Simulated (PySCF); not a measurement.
Intended: GeO, charge -1, doublet, at a GFN2-xTB geometry (a state made from the parent by changing its charge; the spin is typed, not shown lowest) (in this run its highest filled SCF level lies above zero, so its values depend strongly on the basis, on diffuse functions most of all), BHANDHLYP/6-31G, TDA in PySCF.

The PySCF input:
```python
from pyscf import gto, scf, dft, tdscf

mol = gto.Mole()
mol.atom = '''
    Ge   -0.00000000   -0.00000000   -0.34203869
    O     0.00000000    0.00000000    1.36815477
'''
mol.basis = '6-31g'
mol.charge = -1
mol.spin = 1
mol.verbose = 4
mol.build()

mf = dft.UKS(mol)
mf.xc = 'bhandhlyp'
mf.kernel()
td = mf.TDDFT_TDA()
td.nstates = 5
td.kernel()
td.analyze()
```

Output, abridged:

```
SCF conv_tol_grad = None
SCF max_cycles = 50
direct_scf = True
direct_scf_tol = 1e-13
number electrons alpha = 21  beta = 20
XC library pyscf.dft.libxc version 7.1.2
    S. Lehtola, C. Steigemann, M. J. T. Oliveira, and M. A. L. Marques,  SoftwareX 7, 1–5 (2018)
XC functionals = bhandhlyp
    A. D. Becke,  J. Chem. Phys. 98, 1372 (1993)
    Defined through Gaussian implementation.
radial grids:
    Treutler-Ahlrichs [JCP 102, 346 (1995); DOI:10.1063/1.469408] (M4) radial grids

becke partition: Becke, JCP 88, 2547 (1988); DOI:10.1063/1.454033
pruning grids: <function nwchem_prune>
grids dens level: 3
symmetrized grids: False
atomic radii adjust function: <function treutler_atomic_radii_adjust>
small_rho_cutoff = 0
Set gradient conv threshold to 3.16228e-05
tot grids = 34728
init E= -2151.01445039216

cycle= 1 E= -2151.51810706298  delta_E= -0.504  |g|= 0.729  |ddm|= 1.18
cycle= 2 E= -2149.72447056312  delta_E= 1.79  |g|= 1.82  |ddm|= 2.22
cycle= 3 E= -2151.77548256361  delta_E= -2.05  |g|= 0.123  |ddm|=  1.9
cycle= 4 E= -2151.7851080442  delta_E= -0.00963  |g|= 0.0507  |ddm|= 0.185
cycle= 5 E= -2151.78556155536  delta_E= -0.000454  |g|= 0.02  |ddm|= 0.0376
cycle= 6 E= -2151.7857210903  delta_E= -0.00016  |g|= 0.0098  |ddm|= 0.0163
cycle= 7 E= -2151.7857676863  delta_E= -4.66e-05  |g|= 0.00278  |ddm|= 0.00911
cycle= 8 E= -2151.78577516955  delta_E= -7.48e-06  |g|= 0.000784  |ddm|= 0.00516
cycle= 9 E= -2151.78577778713  delta_E= -2.62e-06  |g|= 0.000578  |ddm|= 0.003
cycle= 10 E= -2151.78578054513  delta_E= -2.76e-06  |g|= 0.000239  |ddm|= 0.00508
cycle= 11 E= -2151.78578145199  delta_E= -9.07e-07  |g|= 0.000117  |ddm|= 0.00317
cycle= 12 E= -2151.78578167359  delta_E= -2.22e-07  |g|= 3.43e-05  |ddm|= 0.00216
cycle= 13 E= -2151.78578167975  delta_E= -6.15e-09  |g|= 1.2e-05  |ddm|= 0.000241
cycle= 14 E= -2151.78578168003  delta_E= -2.84e-10  |g|= 1.97e-06  |ddm|= 4.92e-05
Extra cycle  E= -2151.78578168002  delta_E= 6.82e-12  |g|= 3.85e-06  |ddm|= 5.58e-06
converged SCF energy = -2151.78578168002  <S^2> = 0.75281526  2S+1 = 2.0028133
Traceback (most recent call last):
  File "input.py", line 17, in <module>
  File "site-packages/pyscf/scf/hf.py", line 1813, in __getattr__
AttributeError: 'UKS' object has no attribute 'TDDFT_TDA'
```

**Question.** Find the mistake and give the fix.

**Answer.** The class name is misspelt. The run stops with an error: `AttributeError: 'UKS' object has no attribute 'TDDFT_TDA'`. Mend: TDA.
```diff
 mf.kernel()
-td = mf.TDDFT_TDA()
+td = mf.TDA()
 td.nstates = 5
```
The mended run converges to -2151.78578 Eh.
